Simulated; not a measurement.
Geometry optimisation, DFT PBE-D3(BJ), scalar-relativistic, plane waves, PAW.

Input file:

```yaml
crystal:
  lattice:
    - [6.36, 0.0, 0.0]
    - [-3.18, 5.507922, 0.0]
    - [0.0, 0.0, 14.15]
  atoms:
    - { symbol: W, position: [0.0, 0.0, 0.1819788] }
    - { symbol: S, position: [0.3333333, 0.1666667, 0.2932862] }
    - { symbol: S, position: [0.3333333, 0.1666667, 0.0706714] }
    - { symbol: W, position: [0.0, 0.5, 0.1819788] }
    - { symbol: S, position: [0.3333333, 0.6666667, 0.2932862] }
    - { symbol: S, position: [0.3333333, 0.6666667, 0.0706714] }
    - { symbol: W, position: [0.5, 0.0, 0.1819788] }
    - { symbol: S, position: [0.8333333, 0.1666667, 0.2932862] }
    - { symbol: S, position: [0.8333333, 0.1666667, 0.0706714] }
    - { symbol: W, position: [0.5, 0.5, 0.1819788] }
    - { symbol: S, position: [0.8333333, 0.6666667, 0.2932862] }
    - { symbol: S, position: [0.8333333, 0.6666667, 0.0706714] }
    - { symbol: O, position: [0.5706559, 0.1755087, 0.360424] }
    - { symbol: H, position: [0.7406897, 0.2691454, 0.3745583] }
    - { symbol: H, position: [0.5080526, 0.2813878, 0.3745583] }
basis:
  ecutwfc: 420.0
kpoints:
  mp_grid: { grid: [2, 2, 1] }
hamiltonian:
  xc: pbe
  dispersion: d3bj
scf:
  occupations: { method: gaussian, width: 0.05 }
  lower_state_search: "off"
relax:
  f_tol: 0.03
  max_steps: 60
  adjacent_minimum: "off"
output:
  write_density: true
  write_potential: true
  elf: true
  volumetric_format: npy
```

Run as:

```bash
$ dft run input.yaml --threads 1 --pin off --max-ram 3072MiB --backend cpu --events-out ev --progress --plain --runs-dir out
```

Task: Where does it end, and by what steps?

Result: The run converged. The force dipped under the threshold on the way, but the program's further checks kept it going. Limits of this set-up: coarse k mesh, slab without dipole correction. After 31 steps the energy has fallen by 7.998 eV; H15 moved furthest, 2.13 Å. The start is strongly strained (largest force component 9 eV/Å), so its close contacts needn't be bonds. Parted: S2–O13, S2–H15, S8–O13.

```csv
step,energy less start (eV),largest force component (eV/Å),accepted
0,0.0000,9.305,yes
2,-5.3732,3.821,yes
4,-6.9673,1.226,yes
6,-7.7485,0.408,yes
8,-7.9546,0.119,yes
10,-7.9488,0.595,no
12,-7.9764,0.038,yes
14,-7.9785,0.031,yes
16,-7.9816,0.342,yes
18,-7.9879,0.028,yes
20,-7.9897,0.096,yes
22,-7.9916,0.431,yes
24,-7.9953,0.020,yes
26,-7.9960,0.113,yes
28,-7.9975,0.097,yes
30,-7.9979,0.008,yes
31,-7.9981,0.023,yes
```

```xyz
15
Lattice="6.3600 0.0000 0.0000 -3.1800 5.5079 0.0000 0.0000 0.0000 14.1500" Properties=species:S:1:pos:R:3
W -0.084 -0.115 2.227
S 1.499 0.802 3.799
S 1.503 0.804 0.662
W -1.679 2.641 2.232
S -0.088 3.557 3.799
S -0.088 3.557 0.667
W 3.088 -0.115 2.232
S 4.685 0.801 3.791
S 4.680 0.804 0.667
W 1.502 2.637 2.233
S 3.091 3.560 3.796
S 3.091 3.555 0.665
O 3.140 1.569 6.748
H 3.863 1.304 6.153
H 3.319 2.506 6.929
```

Whether the end is a true minimum wasn't checked by a vibrational analysis.

Run time: 3 min on 1 thread of Intel(R) Xeon(R) Platinum 8488C (Sapphire Rapids), with other jobs on the host, peak memory 0.78 GiB.
